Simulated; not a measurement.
Pulling on the B1–Cl2 bond in BCl (multiplicity 1 held). Energies count from the point at 1.722 Å.


R- and RO- levels are restricted; in cc, def2 and unpolarised 6-31G sets they are followed outwards from rest. Active spaces are followed from rest. Curves can end on different states.

Frozen-core correlation.

Codes used: the program with Gaussian orbitals. Each number belongs to the level named beside it.

R-PBE/cc-pV(T+d)Z gives 128.18 kcal/mol for the energy at R = 6.886 Å.

Question: Predict the shift from PBE, with its sign, for: R-r2SCAN/cc-pV(T+d)Z, R-wB97X-V/cc-pV(T+d)Z, R-MP2/cc-pV(T+d)Z, R-CCSD(T)/cc-pV(T+d)Z, SC-NEVPT2 on CASSCF(10,8)/cc-pV(T+d)Z, FIC-MRCISD+Q on CASSCF(10,8)/cc-pV(T+d)Z.

Answer: R-r2SCAN/cc-pV(T+d)Z 4.75; R-wB97X-V/cc-pV(T+d)Z 41.03; R-MP2/cc-pV(T+d)Z 23.08; R-CCSD(T)/cc-pV(T+d)Z -206.55; SC-NEVPT2 on CASSCF(10,8)/cc-pV(T+d)Z -6.80; FIC-MRCISD+Q on CASSCF(10,8)/cc-pV(T+d)Z -10.07 kcal/mol. 3 of 6 lie above PBE; the widest gap is to R-CCSD(T)/cc-pV(T+d)Z. At this distance restricted CCSD(T) has turned over and lies below its own energy at 1.722 Å, which is a failure of the method on a closed-shell reference and not the bond's true energy.

Doubts at one or more of the structures used: a restricted determinant that unrestricted orbitals would lower (R-PBE/cc-pV(T+d)Z, R-r2SCAN/cc-pV(T+d)Z, R-wB97X-V/cc-pV(T+d)Z, R-MP2/cc-pV(T+d)Z, R-CCSD(T)/cc-pV(T+d)Z); other coupled-cluster roots lie near (R-CCSD(T)/cc-pV(T+d)Z); T1 above 0.05 (R-CCSD(T)/cc-pV(T+d)Z).
